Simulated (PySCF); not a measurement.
# Nuclear repulsion and electron count by hand

System: CHOS, charge +1, singlet, at a GFN2-xTB geometry. Level: PySCF with CAMB3LYP/6-311G**. Sums are taken with unrounded values, so a last digit can differ.

Coordinates (Å):

```
atom         x         y         z
----  --------  --------  --------
O1     1.65944  -0.41996   0.20770
C2     0.57321  -0.15369   0.08329
S3    -0.95546   0.29395  -0.18939
H4    -1.42736  -0.42143   0.86885
```

Problem. Work out the nuclear repulsion energy and the numbers of alpha and beta electrons.

Solution. In atomic units each pair adds Z_i Z_j / r_ij, with r in bohr (1 bohr = 0.529177 Å).
| pair | r (Å) | r (bohr) | Z_i Z_j | term (Eh) |
|---|---|---|---|---|
| O1-C2 | 1.1253 | 2.1265 | 48 | 22.5725 |
| O1-S3 | 2.7395 | 5.1770 | 128 | 24.7249 |
| O1-H4 | 3.1568 | 5.9655 | 8 | 1.3410 |
| C2-S3 | 1.6160 | 3.0539 | 96 | 31.4355 |
| C2-H4 | 2.1659 | 4.0929 | 6 | 1.4659 |
| S3-H4 | 1.3617 | 2.5733 | 16 | 6.2177 |
The sum is 87.7575 Eh; PySCF gives 87.7575 Eh. The atomic numbers add up to 31, so at charge +1 there are 30 electrons; multiplicity 1 means 0 unpaired, so 15 alpha and 15 beta.
